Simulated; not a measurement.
Calculated with an electronic-structure code (gas phase, PBE0-D4/def2-TZVP geometries, no zero-point term in ΔE). CBS: MP2 limit from def2 TZ/QZ plus the TZ coupled-cluster correction, frozen cores. This one scheme is used for every species. Functionals use def2-TZVPP. Each species was taken in one conformer, which may not be the lowest.

Reaction (substitution at a C–F bond): `FCF` + `NBO` → `NBOCF` + H–F

CCSD(T)/CBS gives -1.3 kcal/mol.

Problem. Another level gave -0.4 kcal/mol. Which?
A. CCSD/def2-TZVPP
B. MP2/def2-TZVPP
C. r2SCAN/def2-TZVPP
D. HF/def2-TZVPP

Solution. A. CCSD/def2-TZVPP -0.4, r2SCAN 1.1, MP2/def2-TZVPP -1.4, HF/def2-TZVPP 2.2 kcal/mol.

Largest T1 diagnostic among the species: 0.012.

In def2-TZVPP, CCSD(T) changes the Hartree–Fock value by −3.0 kcal/mol (the triples alone add −0.3 kcal/mol) and MP2 changes it by −3.7 kcal/mol. The D4 term adds −1.2 kcal/mol with B3LYP and −0.7 kcal/mol with PBE0; it sums over pairs of atoms, weighted by their polarisabilities, and B3LYP, whose exchange is more repulsive, gets the larger term.

B3LYP here is the variant with VWN-RPA as its local correlation; programs differ in this.

CCSD(T)/CBS has its own doubt, a few kJ/mol and more with outer-core shells, so smaller differences from it don't rank the levels.

Wall-clock times of runs on species here (2 to 10 atoms): PBE0-D4/def2-TZVPP single point (4 runs), 0.15 to 1.8 s each; CCSD(T)/def2-TZVPP single point (4 runs), 0.25 to 87 s each. They ran on 2 to 4 threads of Arm Neoverse V2 (where recorded). Some hosts were shared, so the times are rough. The program was a development build.
